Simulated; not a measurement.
# Relative stability

The two ends of one reaction step of CH₃BClFO, closed shell (PBE0-D4/def2-TZVP).

A:

```tsv
atom	x (Å)	y (Å)	z (Å)
B1	0.3781	-1.2008	0.2425
Cl2	1.4409	-2.3234	1.0698
O3	0.5236	0.1098	0.4492
C4	-0.2972	1.0810	-0.1819
H5	-1.0368	0.6216	-0.8394
F6	-0.5469	-1.6938	-0.5713
H7	0.3427	1.7478	-0.7609
H8	-0.8045	1.6579	0.5922
```

B:

```xyz
8
angstrom
B -0.6341 -0.3184 0.4131
Cl 2.0974 -1.0473 -1.3604
O -0.1830 0.2762 1.5052
C -0.5703 1.1765 0.3282
H 1.3127 -2.0588 -1.3802
F -0.8953 -1.5396 0.0158
H 0.2877 1.6955 -0.0879
H -1.4152 1.8159 0.5662
```

Program: an electronic-structure code. Basis: def2-TZVPP. Cores are frozen in the correlated methods. B3LYP uses VWN-RPA correlation.

(1) Which structure is lower at CCSD(T), and by how much? (An estimate is asked for; the value comes from the calculation.)

No T1 diagnostic of these runs exceeds 0.013.

## Answers

(1) The calculation gives: A, by 2.679 eV (electronic energy, against the other). By their contacts, A is CH₃BClFO ([CH3][O][B]([F])[Cl]) and B is a complex of CH₂BFO ([F][B]1[CH2][O]1) + HCl.

All methods give the same order:

```tsv
method	E(B) − E(A) (eV)
SPW92	2.809
PBE-D4	2.563
BLYP-D4	2.544
r2SCAN-D4	2.706
B97M-V	2.653
PBE0-D4	2.720
B3LYP-D4	2.682
r2SCAN0-D4	2.808
BHLYP-D4	2.870
CAM-B3LYP-D4	2.754
wB97X-V	2.713
wB97M-V	2.684
B2PLYP	2.684
PBE-QIDH	2.802
RPA on PBE	2.576
HF	2.930
MP2	2.699
CCSD	2.715
CCSD(T)	2.679
```

Labels in which every atom is bracketed show which atoms are joined, not bond orders.

For scale, one of the runs: CCSD(T)/def2-TZVPP, 208 basis functions, launched by `dft run in.yaml --threads 4 --pin off --events-out ev --progress --plain --max-ram 9574MiB`. The run took 86 s on 4 CPU threads of an Intel Xeon (shared host), with 3 GiB of host memory at its peak.
